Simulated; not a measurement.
All-electron atom: Pt4+ in [Xe] 4f14 5d6.

All-electron calculation, Dirac Kohn-Sham, PBE, spin-unpolarised, spherical densities, finite nucleus; open shells are shared between the two j in proportion to 2j + 1; Fermi nuclear charge, rms radius 5.427 fm. Program: a radial shooting solver on a logarithmic mesh with Libxc functionals.

Energy parts (eV):
part                       energy
total                  -501749.29
kinetic                 573719.07
electron-nucleus      -1257532.93
Hartree                 191737.23
exchange-correlation     -9672.67

Orbitals (lengths in bohr, moments of r in powers of bohr; <r^-3> diverges for s and p1/2):
1s1/2: occ. 2; eigenvalue (eV) -78323.93; <r^4> 4.524e-07; <r> 0.01715; <r^2> 0.0004063
2s1/2: occ. 2; eigenvalue (eV) -13792.31; <r^4> 0.00006622; <r> 0.07170; <r^2> 0.006146
2p1/2: occ. 2; eigenvalue (eV) -13225.02; <r^4> 0.00003944; <r> 0.05906; <r^2> 0.004356
2p3/2: occ. 4; eigenvalue (eV) -11496.17; <r^4> 0.00006033; <r^-3> 19610; <r> 0.06749; <r^2> 0.005546
3s1/2: occ. 2; eigenvalue (eV) -3278.845; <r^4> 0.002415; <r> 0.1866; <r^2> 0.03995
3p1/2: occ. 2; eigenvalue (eV) -3023.330; <r^4> 0.002110; <r> 0.1768; <r^2> 0.03647
3p3/2: occ. 4; eigenvalue (eV) -2643.279; <r^4> 0.002887; <r^-3> 4536; <r> 0.1923; <r^2> 0.04292
3d3/2: occ. 4; eigenvalue (eV) -2216.450; <r^4> 0.001924; <r^-3> 790.6; <r> 0.1676; <r^2> 0.03298
3d5/2: occ. 6; eigenvalue (eV) -2134.525; <r^4> 0.002115; <r^-3> 659.2; <r> 0.1723; <r^2> 0.03474
4s1/2: occ. 2; eigenvalue (eV) -744.8719; <r^4> 0.05480; <r> 0.4150; <r^2> 0.1946
4p1/2: occ. 2; eigenvalue (eV) -636.2917; <r^4> 0.05876; <r> 0.4179; <r^2> 0.1989
4p3/2: occ. 4; eigenvalue (eV) -545.7788; <r^4> 0.07986; <r^-3> 1083; <r> 0.4517; <r^2> 0.2321
4d3/2: occ. 4; eigenvalue (eV) -367.6183; <r^4> 0.09689; <r^-3> 168.5; <r> 0.4616; <r^2> 0.2466
4d5/2: occ. 6; eigenvalue (eV) -350.7816; <r^4> 0.1064; <r^-3> 137.3; <r> 0.4728; <r^2> 0.2585
4f5/2: occ. 6; eigenvalue (eV) -123.1880; <r^4> 0.2103; <r^-3> 28.00; <r> 0.5115; <r^2> 0.3182
4f7/2: occ. 8; eigenvalue (eV) -119.7270; <r^4> 0.2230; <r^-3> 26.62; <r> 0.5187; <r^2> 0.3274
5s1/2: occ. 2; eigenvalue (eV) -152.1766; <r^4> 1.459; <r> 0.9469; <r^2> 1.005
5p1/2: occ. 2; eigenvalue (eV) -117.1764; <r^4> 2.050; <r> 1.021; <r^2> 1.175
5p3/2: occ. 4; eigenvalue (eV) -101.7384; <r^4> 2.878; <r^-3> 182.4; <r> 1.111; <r^2> 1.391
5d3/2: occ. 2.4; eigenvalue (eV) -53.7583; <r^4> 8.372; <r^-3> 18.27; <r> 1.409; <r^2> 2.277
5d5/2: occ. 3.6; eigenvalue (eV) -51.9718; <r^4> 9.303; <r^-3> 14.68; <r> 1.447; <r^2> 2.401

The highest occupied level is 5d5/2 at -51.972 eV. Summed over all electrons, <r^2> = 33.53 bohr^2, which gives a Langevin (diamagnetic) susceptibility term of -26.6 x 10^-6 cm^3/mol.

Cost: the run behind this took 0.17 s of wall time on one thread (processor not recorded).
